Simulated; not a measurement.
Tl, 81 electrons, occupied as [Hg] 6p(up 0.75, down 0.25) (fractional occupations, a model configuration). All-electron calculation, scalar-relativistic Kohn-Sham, PBE, spin-polarised, spherical densities, point nucleus. Program: a radial shooting solver on a logarithmic mesh with Libxc functionals.

Radial electron density D(r) = 4 pi r^2 rho(r):

r (bohr),D(r) (e/bohr),spin D(r)
0.001168,14.69,-0.0000151
0.001371,18.39,-0.0000186
0.001609,22.88,-0.0000228
0.001888,28.28,-0.0000275
0.002198,34.34,-0.0000324
0.002579,41.74,-0.0000376
0.003027,50.19,-0.0000423
0.003552,59.58,-0.0000455
0.004168,69.70,-0.0000455
0.004892,80.15,-0.0000397
0.005695,89.86,-0.0000252
0.006683,99.13,0.00000473
0.007842,106.6,0.0000572
0.009203,111.4,0.000142
0.0108,113.0,0.000271
0.01257,111.6,0.000445
0.01475,107.6,0.000691
0.01731,102.9,0.00100
0.02032,100.1,0.00137
0.02384,101.8,0.00174
0.02776,109.2,0.00202
0.03257,122.6,0.00213
0.03823,138.3,0.00191
0.04486,150.2,0.00128
0.05264,152.7,0.000276
0.06129,145.0,-0.000754
0.07192,130.8,-0.00142
0.0844,120.4,-0.00114
0.09904,121.8,0.000223
0.1162,133.5,0.00200
0.1364,142.9,0.00290
0.1588,137.0,0.00213
0.1863,114.1,0.000332
0.2187,89.16,-0.000326
0.2566,79.66,0.00152
0.3011,86.95,0.00406
0.3506,94.77,0.00393
0.4114,88.90,0.000730
0.4828,68.70,-0.000807
0.5665,46.45,0.00407
0.6648,32.17,0.0125
0.774,26.33,0.0149
0.9083,23.28,0.00522
1.066,19.49,-0.0104
1.251,14.62,-0.0153
1.468,9.977,0.00362
1.709,6.609,0.0431
2.005,4.204,0.0945
2.353,2.644,0.138
2.762,1.624,0.159
3.241,0.9603,0.154
3.803,0.5435,0.128
4.427,0.3043,0.0944
5.195,0.1583,0.0603
6.097,0.07772,0.0335
7.155,0.03483,0.0160
8.396,0.01356,0.00638
9.775,0.004623,0.00215
11.47,0.001176,0.000524
13.46,0.0002259,0.0000933

D(r) has 4 maxima, at r = 0.0108, 0.0506, 0.140, 0.359 bohr, and minima at 0.0210, 0.0900, 0.255 bohr, inside which lie 1.88, 11.00, 29.96 electrons.

Timing: the calculation behind this took 0.33 s of wall time on one thread of Arm Neoverse V2. The host was shared with other jobs.
